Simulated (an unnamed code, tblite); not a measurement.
Removing and adding an electron: `COc1ccc(-c2ccc(C#Cc3ccc(C#Cc4ccc(C#Cc5ccc(C#Cc6ccc(C(F)=C(F)F)cc6)cc5)cc4)cc3)cc2)cc1`. The state is a singlet with charge 0. Geometry: r2SCAN-D4/def2-SVP. The unnamed code, gas phase; energy differences of separate SCF runs; the oxidised species was run as a doublet alone; the reduced species was run as a doublet alone.

```xyz
78

C     7.890   16.221    6.253
O     6.873   16.109    5.280
C     6.423   14.872    4.963
C     5.417   14.812    3.981
C     4.892   13.588    3.591
C     5.347   12.377    4.156
C     4.788   11.077    3.735
C     3.440   10.958    3.335
C     2.908    9.738    2.936
C     3.708    8.571    2.922
C     3.171    7.324    2.513
C     2.708    6.247    2.156
C     2.172    5.003    1.740
C     2.945    3.819    1.813
C     2.421    2.602    1.403
C     1.101    2.515    0.898
C     0.567    1.273    0.474
C     0.104    0.200    0.105
C    -0.434   -1.039   -0.324
C    -1.685   -1.094   -0.985
C    -2.211   -2.306   -1.407
C    -1.511   -3.517   -1.185
C    -2.051   -4.754   -1.614
C    -2.520   -5.824   -1.987
C    -3.065   -7.059   -2.417
C    -4.233   -7.095   -3.216
C    -4.767   -8.304   -3.637
C    -4.158   -9.530   -3.277
C    -4.706  -10.764   -3.705
C    -5.181  -11.832   -4.075
C    -5.731  -13.066   -4.503
C    -5.189  -14.296   -4.067
C    -5.734  -15.502   -4.488
C    -6.841  -15.533   -5.363
C    -7.360  -16.832   -5.763
F    -6.736  -17.905   -5.236
C    -8.381  -17.126   -6.594
F    -8.753  -18.352   -6.875
F    -9.120  -16.231   -7.216
C    -7.386  -14.305   -5.802
C    -6.842  -13.100   -5.379
C    -2.990   -9.494   -2.477
C    -2.454   -8.285   -2.058
C    -0.262   -3.462   -0.521
C     0.266   -2.249   -0.102
C     0.328    3.698    0.825
C     0.851    4.915    1.238
C     5.059    8.685    3.324
C     5.581    9.910    3.718
C     6.354   12.458    5.134
C     6.891   13.681    5.541
H     8.809   15.692    5.943
H     7.562   15.827    7.231
H     8.107   17.292    6.350
H     5.074   15.748    3.533
H     4.131   13.565    2.806
H     2.790   11.837    3.365
H     1.858    9.666    2.639
H     3.966    3.876    2.198
H     3.027    1.695    1.463
H    -2.234   -0.166   -1.161
H    -3.177   -2.338   -1.918
H    -4.712   -6.154   -3.499
H    -5.669   -8.320   -4.255
H    -4.332  -14.290   -3.389
H    -5.302  -16.442   -4.139
H    -8.241  -14.290   -6.477
H    -7.273  -12.158   -5.726
H    -2.512  -10.435   -2.193
H    -1.552   -8.268   -1.442
H     0.287   -4.390   -0.344
H     1.233   -2.218    0.407
H    -0.692    3.642    0.438
H     0.245    5.822    1.178
H     5.694    7.795    3.308
H     6.638    9.975    3.993
H     6.711   11.543    5.616
H     7.661   13.694    6.315
```

The xTB rows come from tblite. Single mean-field runs in def2-SVP are fitted with def2-universal-jkfit.

| level | −HOMO (eV) | vertical IE (eV) | −LUMO (eV) | vertical EA (eV) | HOMO–LUMO gap (eV) | IE − EA (eV) |
| --- | --- | --- | --- | --- | --- | --- |
| GFN1-xTB | 10.78 | 11.87 | 8.88 | 7.73 | 1.90 | 4.14 |
| GFN2-xTB | 9.81 | 10.96 | 8.04 | 6.81 | 1.77 | 4.15 |
| PBE-D4/def2-SVP | 4.85 | 5.93 | 2.99 | 1.93 | 1.86 | 4.00 |
| PBE0-D4/def2-SVP | 5.66 | 6.45 | 2.46 | 1.72 | 3.20 | 4.74 |

 Raw xTB energy differences between charge states are shifted by several eV; the methods need an empirical correction for them. Sets without diffuse functions give affinities that are too small.

Wall-clock times with 78 atoms in the input: PBE-D4/def2-SVP single point in the unnamed code (3 runs), 12 to 18 s each on one NVIDIA H100 GPU, with 5 threads; PBE0-D4/def2-SVP single point in the unnamed code (3 runs), 15 to 29 s each on one NVIDIA H100 GPU, with 5 threads. They ran on 5 threads of AMD EPYC 7R13, plus one NVIDIA H100 GPU. The times give a sense of scale, and aren't a controlled comparison. The hosts and some GPUs were shared, and the unnamed code was a development build.
